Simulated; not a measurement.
Reactions of `CC(=O)OBCl`.

Calculated with an electronic-structure code (gas phase, PBE0-D4/def2-TZVP geometries, no zero-point term in ΔE). CBS: MP2 limit from def2 TZ/QZ plus the TZ coupled-cluster correction, frozen cores. This one scheme is used for every species. Functionals use def2-TZVPP. For Br, Se outer-core shells are correlated without core-valence functions, which leaves a few kJ/mol of doubt a bond. Scalar relativity is left out up to krypton. One conformer a species, not always the lowest.

```
                                                           reaction  ωB97M-V (kcal/mol)  PBE-D4 (kcal/mol)  CCSD(T)/CBS(def2) (kcal/mol)
`CC(=O)OBCl` + `C[SiH2]N[SiH2]O` → `CBOC(C)=O` + `O[SiH2]N[SiH2]Cl`                -6.4               -5.5                          -6.6
                       `CC(=O)OBCl` + H₂Se → `ClB[SeH]` + `CC(=O)O`                 7.5                3.8                           6.2
            `CC(=O)OBCl` + `OC(F)(F)F` → `FC(F)(F)OBCl` + `CC(=O)O`                -3.5               -3.7                          -3.1
                `CC(=O)OBCl` + `O[SiH3]` → `[SiH3]OBCl` + `CC(=O)O`                -9.9              -10.3                          -9.6
      `CC(=O)OBCl` + `CB(C)[SiH2]F` → `CC(=O)OBF` + `CB(C)[SiH2]Cl`                -7.5               -7.4                          -6.8
              `CC(=O)OBCl` + `[SiH3]Br` → `ClBBr` + `CC(=O)O[SiH3]`                 9.2                8.4                           8.3
```

Largest T1 diagnostic: 0.015, for `CC(=O)OBF`.

Wall times of runs on species here (3 to 14 atoms): PBE-D4/def2-TZVPP single point (17 runs), 0.8 to 4.3 s each on 2 to 4 threads, plus one NVIDIA H100 GPU for one of the runs; PBE0-D4/def2-TZVP vibrational analysis (13 runs), 4.5 s to 3.2 min each on 2 to 4 threads. They ran on various AMD EPYC, Arm Neoverse and Intel Xeon processors (where recorded). Some hosts and some GPUs were shared with other jobs. The program was a development build.
